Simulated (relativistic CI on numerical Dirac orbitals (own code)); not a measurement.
# Db⁹⁺: q coefficients and field-shift factors

Method of calculation: Dirac-Coulomb-Breit CI, KLI orbitals optimised for each configuration, derivatives by finite differences, unscaled Slater integrals, QED left out (own radial code, finite nucleus).

CI space (outside the closed core [Kr] 4d10 4f14 5s2 5d10): 5p6 5f10 6s2 6p6, 5p6 5f12 6s2 6p4, 5p6 5f12 6s 6p5, 5p6 5f12 6p6, 5p6 5f11 6s 6p6, 5p6 5f11 6p6 7s, 5p6 5f10 6p6 7s2, 5p5 5f12 6s 6p6. Levels of other configurations are missing.

With x = (α/α₀)² − 1 an excitation energy changes as ω = ω₀ + qx; K = 2q/ω₀ is the relative enhancement. Terms are leading LS components, so labels can repeat. The field-shift factor is F = δν/δ⟨r²⟩ for the transition from the lowest level.

Lowest level 5p6 5f12 6s2 6p4 5I_8.

```tsv
Level	ω₀ (cm⁻¹)	q (cm⁻¹)	F (GHz/fm²)
5p6 5f12 6s2 6p4 3I_7	4689.3	2079	1.48
5p6 5f12 6s2 6p4 3H_6	5266.8	-98.57	1.24
5p6 5f12 6s2 6p4 3G_4	9148.5	3386	-1.46
5p6 5f12 6s2 6p4 3H_6	9372.7	642.4	0.112
5p6 5f12 6s2 6p4 3G_5	13468.6	350.3	0.612
5p6 5f12 6s2 6p4 3F_3	15230.2	3987	-0.995
5p6 5f12 6s2 6p4 3F_4	16034.0	-278.9	1.09
5p6 5f12 6s2 6p4 3G_5	18852.7	5975	1.57
5p6 5f12 6s2 6p4 3F_2	19845.2	1827	0.861
5p6 5f12 6s2 6p4 3F_4	25126.9	-712	3.17
5p6 5f12 6s2 6p4 3D_2	25703.4	-294.3	3.22
5p6 5f12 6s2 6p4 3P_0	28774.4	4279	5.29
5p6 5f12 6s2 6p4 3H_5	30440.8	21290	12.5
```

At this charge energies of transitions that change n are usually good to better than 1 %, and those within a shell (Δn = 0) to a few per cent. Terms inside the open d or f shell come out 10 to 20 % too wide with unscaled integrals. Levels and lines within the n = 5 or 6 shells can be off by up to 10 % or somewhat more, and those that change n by about 2 %, since core polarisation is missing. The computed lowest level isn't the tabulated ground level, which NIST ASD gives as 5f10 5I8.

Problem. Which transition from the lowest level has the largest |K|?

Solution. 5p6 5f12 6s2 6p4 3H_5 at 30440.8 cm⁻¹, K = 1.4.
